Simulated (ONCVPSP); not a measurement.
## How hard is this Ce (Z = 58) ONCV potential?

ONCVPSP 4.0.1 input, shortened (lines: element, Z, core and valence counts, functional; n l f; lmax; l rc ep ncon nbas qcut; lloc lpopt rc5 dvloc0; l nproj debl; icmod fcfact rcfact), PBE, fully relativistic:

```
  Ce 58.00    9    6        4      upf
    1    0    2.00
    2    0    2.00
    2    1    6.00
    3    0    2.00
    3    1    6.00
    3    2   10.00
    4    0    2.00
    4    1    6.00
    4    2   10.00
    4    3    1.00
    5    0    2.00
    5    1    6.00
    5    2    1.00
    6    0    1.75
    6    1    0.25
    3
    0    2.60    0.00    5    8    4.80
    1    2.75    0.00    3    7    5.10
    2    3.10    0.00    5   10    4.30
    3    1.40    0.00    4    9   11.30
    4    3    0.95    2.00
    0    2    1.00
    1    2    3.10
    2    3    3.60
    3    2    1.20
    3    2.00    1.70
```

Open shells are filled in proportion to 2j + 1.

Problem. For each optimised wave give the share of its norm inside rc, the residual kinetic energy above qcut (Ha) and the cutoffs (Ha) for errors of 10, 1, 0.1 and 0.01 mHa per electron.

Solution.

```tsv
wave	norm inside rc	residual KE	10 mHa	1 mHa	0.1 mHa	0.01 mHa
5s	0.971	3.4e-05	6.6	8.9	10.9	21.5
6s	0.091	2.3e-05	4.8	8.2	10.3	15.2
5p j=3/2	0.927	1.0e-07	3.8	5.0	6.0	9.3
6p j=3/2	0.037	4.1e-08	2.6	4.0	5.3	8.8
5p j=1/2	0.946	5.9e-08	4.4	5.8	6.9	7.9
6p j=1/2	0.043	3.8e-08	3.0	4.5	5.7	7.4
5d j=5/2	0.627	2.2e-06	4.4	6.1	7.3	8.7
d projector 2 j=5/2	0.155	8.2e-04	7.0	9.0	20.5	46.4
d projector 3 j=5/2	0.126	1.0e-01	10.5	14.0	55.7	62.9
5d j=3/2	0.647	3.1e-06	4.5	6.2	7.5	8.9
d projector 2 j=3/2	0.156	9.7e-04	7.1	9.3	23.6	46.9
d projector 3 j=3/2	0.127	1.2e-01	10.6	14.4	56.1	63.1
4f j=7/2	0.758	7.7e-05	50.3	56.8	64.1	170.4
f projector 2 j=7/2	0.114	8.6e-05	48.6	56.7	64.0	112.8
4f j=5/2	0.764	7.8e-05	50.4	56.9	64.2	170.8
f projector 2 j=5/2	0.113	8.8e-05	48.7	56.8	64.1	114.2
```

The occupied waves need 57 Ha and 64 Ha for 1 and 0.1 mHa. Note: ghosts flagged at negative energy: s at -122.8 eV; GHOST(+) flagged for p3/2 at 11.1 eV, p1/2 at 22.4 eV, d5/2 at 322.8 eV, d3/2 at 374.1 eV. A true bound ghost makes a file unfit for plane-wave use. 1 of 4 tests not solved or not reliable.

The ONCVPSP run behind this took 11 s of wall time on one thread (processor not recorded).
